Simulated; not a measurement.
## A relaxation, step by step

CH₉NOSi, closed shell, PBE0-D4/def2-TZVP. Settings:

```yaml
hamiltonian: {xc: pbe0, dispersion: d4}
relax: {f_tol: 0.005, max_steps: 200}
```

Start, a step off a saddle point along its unstable mode:

```xyz
13
angstrom
Si -1.2429 0.6221 0.2807
N -0.0454 -0.6863 0.0477
C 0.7659 -0.6193 -1.1809
H -2.4891 0.0630 0.9123
H -1.6107 1.1033 -1.0620
O -0.4349 1.6297 1.1876
H 0.7288 -0.1904 1.0409
H 1.3476 0.2556 1.4730
H -0.3507 -1.6346 0.2396
H 1.5710 -1.3651 -1.1431
H 0.1633 -0.8000 -2.0630
H 1.2402 0.3761 -1.2451
H 0.3567 1.2457 1.5122
```

| step | energy less the last (meV) | largest force component (eV/Å) |
| --- | --- | --- |
| 1 | 1543.6 | 2.651 |
| 3 | 653.1 | 1.735 |
| 5 | 131.6 | 0.689 |
| 7 | 46.6 | 0.345 |
| 9 | 22.1 | 0.181 |
| 11 (rejected trial) | 22.2 | 0.461 |
| 13 | 4.2 | 0.173 |
| 15 | 2.4 | 0.054 |
| 17 | 1.4 | 0.060 |
| 19 | 0.9 | 0.023 |
| 21 | 0.6 | 0.017 |
| 23 | 0.4 | 0.014 |
| 25 | 0.3 | 0.021 |
| 27 | 0.2 | 0.026 |
| 29 | 0.1 | 0.005 |
| 31 | 0.0 | 0.008 |
| 33 | 0.0 | 0.006 |
| 35 | 0.0 | 0.002 |
| 36 | 0.0 | 0.002 |

Step 15, positions (Å) and forces (eV/Å):

| atom | x | y | z | Fx | Fy | Fz |
| --- | --- | --- | --- | --- | --- | --- |
| Si1 | -1.386 | 0.596 | 0.132 | 0.001 | 0.010 | 0.011 |
| N2 | -0.345 | -0.696 | -0.278 | -0.009 | -0.011 | -0.004 |
| C3 | 0.698 | -0.640 | -1.280 | 0.039 | 0.014 | -0.022 |
| H4 | -2.398 | -0.018 | 1.034 | 0.008 | 0.004 | -0.003 |
| H5 | -2.029 | 1.249 | -1.036 | 0.006 | -0.001 | 0.003 |
| O6 | -0.581 | 1.852 | 0.830 | -0.026 | -0.005 | -0.026 |
| H7 | 1.571 | -0.341 | 1.615 | 0.029 | 0.008 | 0.022 |
| H8 | 2.145 | -0.176 | 2.069 | -0.032 | -0.010 | -0.022 |
| H9 | -0.623 | -1.629 | -0.019 | 0.007 | 0.012 | 0.000 |
| H10 | 1.593 | -1.184 | -0.957 | -0.037 | 0.028 | -0.020 |
| H11 | 0.382 | -1.047 | -2.250 | 0.015 | 0.012 | 0.037 |
| H12 | 0.997 | 0.400 | -1.440 | -0.017 | -0.054 | 0.005 |
| H13 | -0.024 | 1.635 | 1.580 | 0.016 | -0.007 | 0.018 |

Last step (36):

| atom | x (Å) | y (Å) | z (Å) |
| --- | --- | --- | --- |
| Si1 | -1.3539 | 0.6316 | 0.1377 |
| N2 | -0.3549 | -0.6705 | -0.3260 |
| C3 | 0.6794 | -0.6311 | -1.3354 |
| H4 | -2.3838 | 0.0136 | 1.0156 |
| H5 | -1.9457 | 1.3166 | -1.0361 |
| O6 | -0.5660 | 1.8666 | 0.8933 |
| H7 | 1.5277 | -0.4147 | 1.6242 |
| H8 | 2.0814 | -0.3611 | 2.1248 |
| H9 | -0.5121 | -1.5768 | 0.0816 |
| H10 | 1.6755 | -0.8291 | -0.9229 |
| H11 | 0.4955 | -1.3497 | -2.1409 |
| H12 | 0.7119 | 0.3624 | -1.7885 |
| H13 | -0.0550 | 1.6421 | 1.6727 |

The run took about 95 s on 4 CPU threads of an Arm Neoverse V1 (shared host).
